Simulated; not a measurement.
[Ni(CN)4]2- (NiC4N4²⁻), relaxed as a singlet with RKS PBE-D4/def2-SVPD, starting from the GFN2-xTB (ALPB water) geometry. Force threshold 0.02 eV/Å.

A multiply charged anion in the gas phase is held together partly by the finite basis. The highest occupied level of the charge -2 singlet lies above zero (up to 2.31 eV). By energy differences its removal costs 0.79 eV (vertical, to the charge -1 doublet, at PBE0-D4/def2-TZVPD), and other spins of that charge weren't run. The relaxation made no stability test and no search for a lower SCF solution.

Start:

| atom | x (Å) | y (Å) | z (Å) |
| --- | --- | --- | --- |
| Ni1 | -0.002 | 0.000 | 0.001 |
| C2 | -0.415 | -0.737 | -1.610 |
| N3 | -0.683 | -1.207 | -2.636 |
| C4 | -0.521 | 1.632 | -0.612 |
| N5 | -0.843 | 2.673 | -1.008 |
| C6 | 0.405 | 0.734 | 1.615 |
| N7 | 0.667 | 1.206 | 2.641 |
| C8 | 0.526 | -1.631 | 0.610 |
| N9 | 0.865 | -2.669 | 0.998 |

Q: Estimate the energy that the relaxation releases and the steps that it takes.

A: 23.0 kJ/mol, in 4 steps; 8.5 s on 4 threads of Arm Neoverse V2 on a shared host. No frequencies were taken in this run, so the end may be a saddle point.

Q: Does the start keep its bonding and symmetry?

A: By distances, no bond broke or formed. The bond that changes most is Ni1–C4, from 1.82 to 1.88 Å (atoms count from 1). Point group D4h at the start, D4h at the end, both within 0.05 Å.

Q: Predict the relaxed structure.

A: 
```
atom   x (Å)   y (Å)   z (Å)
 Ni1   0.000   0.000   0.000
  C2  -0.426  -0.760  -1.661
  N3  -0.696  -1.239  -2.708
  C4  -0.537   1.682  -0.632
  N5  -0.874   2.744  -1.031
  C6   0.423   0.759   1.662
  N7   0.689   1.237   2.711
  C8   0.540  -1.682   0.631
  N9   0.882  -2.742   1.028
```
Bond lengths: 4 × C–Ni 1.88 Å; 4 × C–N 1.18 Å.
